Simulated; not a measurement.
`C=C[Si@@H](O)[Si@@H](O)F` → `C=C[SiH](O)O` + `F[SiH]`  (silylene formation by 1,1-elimination)

Program: an electronic-structure code. Geometries: PBE0-D4/def2-TZVP. ΔE: electronic, gas phase. CCSD(T)/CBS adds triple-zeta CCSD(T) − MP2 to the extrapolated MP2 energy (def2 sets, frozen cores). This one scheme is used for every species. Functionals use def2-TZVPP. B3LYP here is the variant with VWN-RPA as its local correlation; programs differ in this. Each species was taken in one conformer, which may not be the lowest.

```tsv
level	ΔE (kJ/mol)	difference from CCSD(T)/CBS
r2SCAN-D4	203.3	22.8
PBE0-D4	200.1	19.6
B3LYP-D4	179.0	-1.5
ωB97X-V	191.3	10.8
ωB97M-V	168.7	-11.8
PBE	182.9	2.4
r2SCAN	200.4	19.9
PBE0	191.4	10.9
B3LYP	163.9	-16.6
MP2/def2-TZVPP	186.0	5.5
SCS-MP2/def2-TZVPP	175.5	-5.0
CCSD(T)/def2-TZVPP	173.5	-7.0
MP2/def2-QZVPP	189.8	9.3
SCS-MP2/def2-QZVPP	179.8	-0.7
MP2/CBS(def2)	193.0	12.5
CCSD/CBS(def2)	177.2	-3.3
CCSD(T)/CBS	180.5	0
```

Largest T1 diagnostic among the species: 0.015.

From PBE to PBE0 (25 % exact exchange), in def2-TZVPP and without D4, ΔE moves by +8.5 kJ/mol. In def2-TZVPP, CCSD(T) changes the Hartree–Fock value by +11.5 kJ/mol (the triples alone add +3.3 kJ/mol) and MP2 changes it by +24.0 kJ/mol. The D4 term adds +15.2 kJ/mol with B3LYP and +8.6 kJ/mol with PBE0; it sums over pairs of atoms, weighted by their polarisabilities, and B3LYP, whose exchange is more repulsive, gets the larger term.

CCSD(T)/CBS has its own doubt, a few kJ/mol and more with outer-core shells, so smaller differences from it don't rank the levels.

Wall times of runs on species here (3 to 14 atoms): PBE0-D4/def2-TZVPP single point (3 runs), 0.4 to 2.6 s each on 2 to 4 threads, plus one NVIDIA H100 GPU for one of the runs; PBE0-D4/def2-TZVP vibrational analysis (2 runs), 3.7 s to 2.1 min each on 2 to 4 threads. They ran on AMD EPYC 7R13 or Arm Neoverse V2 (where recorded). Some hosts and some GPUs were shared, so the times are rough. The program was a development build.
